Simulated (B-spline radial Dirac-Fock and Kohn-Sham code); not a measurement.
# Cm³⁺: non-radiative channels of the N6 vacancy

System: the Cm³⁺ ion, configuration [Rn] 5f7, inside a Watson sphere of charge -3 and radius 2.2 Å (a model of the Madelung potential; inside it an electron's potential energy is raised by 19.6 eV).

Calculated with an atomic code on a B-spline grid, using independent-particle rates on relativistic LDA orbitals of the hole state (multipoles up to L = 3, Coulomb Auger matrix elements, transition energies from Dirac-Fock). Kinetic energies are configuration averages from the vacuum level; the two-hole energies are estimated from single-hole states.

| transition | kinetic energy (eV) | width (meV) | share (%) |
| --- | --- | --- | --- |
| N6-O2O4 | 11.68 | 6.07 | 1.3 |
| N6-O2O5 | 20.31 | 12.4 | 2.6 |
| N6-O1O6 | 64.83 | 35.9 | 7.4 |
| N6-O3O4 | 82.35 | 37.0 | 7.6 |
| N6-O3O5 | 94.82 | 29.4 | 6.1 |
| N6-O2O6 | 140.2 | 34.9 | 7.2 |
| N6-O2O7 | 141.4 | 7.33 | 1.5 |
| N6-O4O5 | 206.3 | 11.0 | 2.3 |
| N6-O3O6 | 212.5 | 55.0 | 11.3 |
| N6-O4O6 | 326.3 | 49.6 | 10.2 |
| N6-O4O7 | 327.0 | 7.03 | 1.5 |
| N6-O5O6 | 336.6 | 72.8 | 15.0 |
| N6-O6P1 | 402.3 | 6.47 | 1.3 |
| N6-O6P3 | 441.3 | 8.59 | 1.8 |
| N6-O6O6 | 454.6 | 17.9 | 3.7 |
| N6-O6O7 | 456.0 | 29.5 | 6.1 |

The listed channels hold 87 % of the non-radiative rate. Summed by principal shells, of 0.485 eV in all: NOO 87.8 %, NOP 12.1 %.
